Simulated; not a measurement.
Ba, configuration [Kr] 4d10 5s1 5p6 6s2 6p1 (not the ground configuration). Method: scalar-relativistic Kohn-Sham, Wu-Cohen GGA, spin-unpolarised, spherical densities, point nucleus; computed with a radial shooting solver on a logarithmic mesh with Libxc functionals.

Unscreened Slater integrals over Kohn-Sham orbitals (cm^-1).

F0(6p,6p): 36506
F2(6p,6p): 19907
F0(6p,6s): 40416
G1(6p,6s): 24946
F0(6p,5p): 46291
F2(6p,5p): 10335
G0(6p,5p): 1850.7
G2(6p,5p): 2491.2
F0(6p,5s): 46823
G1(6p,5s): 2979.9
F0(6s,6s): 46578
F0(6s,5p): 57625
G1(6s,5p): 4450.8
F0(6s,5s): 58520
G0(6s,5s): 2504.9
F0(5p,5p): 106600
F2(5p,5p): 57602
F0(5p,5s): 113690
G1(5p,5s): 76187
F0(5s,5s): 122860

Derived for the open shells (J is the average intra-shell exchange parameter used in DFT+U). 6p: J = F2/5 = 3981 cm^-1.

Run time: the run behind this took 0.16 s on one thread (processor not recorded).
